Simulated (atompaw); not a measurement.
**Th: one change to a PAW (atompaw) potential, before and after**

Th (Z = 90), PAW, made with atompaw 4.2.0.5 (PBE, scalar-relativistic). Core [Xe] 4f14 5d10 6s2, reference 5f1 6p6 6d1 7s2 7p0. Waves: 7s (bound): rc 3.00 bohr; 7s channel at 1.6 Ry: rc 3.00 bohr; 6p (bound): rc 2.35 bohr; 7p (bound, empty): rc 3.00 bohr; 6d (bound): rc 3.00 bohr; 6d channel at 1.45 Ry: rc 3.00 bohr; 5f (bound): rc 2.05 bohr; 5f channel at 5.2 Ry: rc 3.00 bohr. Local part: bessel scheme, radius 2.75 bohr. Core correction: smooth core density matched at 1.85 bohr. Augmentation charge: sinc compensation charge, radius 2.40 bohr; PAW radius 3.00 bohr; waves and projectors: custom polynom vanderbiltortho.

Change: all radii scaled by about 1.25 (s 3.76, p 2.94, d 3.76, f 2.58 bohr); local potential bessel scheme, radius 3.44 bohr; augmentation sinc compensation charge, radius 3.00 bohr; PAW radius 3.76 bohr; waves and projectors: custom polynom vanderbiltortho; core correction smooth core density matched at 2.32 bohr.

Cutoffs: the cutoffs (Ry, on a coarse ladder) from which the occupation-weighted sum of valence levels, in a spherical-Bessel basis at the reference potential, stays within 10 and 1 mRy of its value at 400 Ry; they do not see the model core or the augmentation charge, which bear on the density cutoff.

What does the change do?

The potential gets softer (25 Ry and 45 Ry → 15 Ry and 30 Ry); the bound ghost in s disappears. A larger radius leaves more room for a smooth pseudo-wave, so fewer plane waves are needed.

| quantity | base | changed |
| --- | --- | --- |
| cutoff, loose | 25 Ry | 15 Ry |
| cutoff, tight | 45 Ry | 30 Ry |
| loose cutoff by channel (10 mRy a level) | s 6 Ry, p 10 Ry, d 8 Ry, f 25 Ry | s 6 Ry, p 8 Ry, d 6 Ry, f 15 Ry |
| bound ghosts | s | none |
| lowest overlap eigenvalue by channel | s 0.27, p 0.69, d 0.96, f 0.73 | s 0.08, p 0.61, d 0.91, f 1.00 |

 A true bound ghost makes a file unfit for plane-wave use even where its test errors are small: the radial tests pick states by their node count and pass the ghost by. The cutoffs see the waves, projectors and local potential, not the compensation charge or the core.

Of two timed runs behind this, the shorter took 16 s of wall time and the longer 23 s, on one thread (processor not recorded).
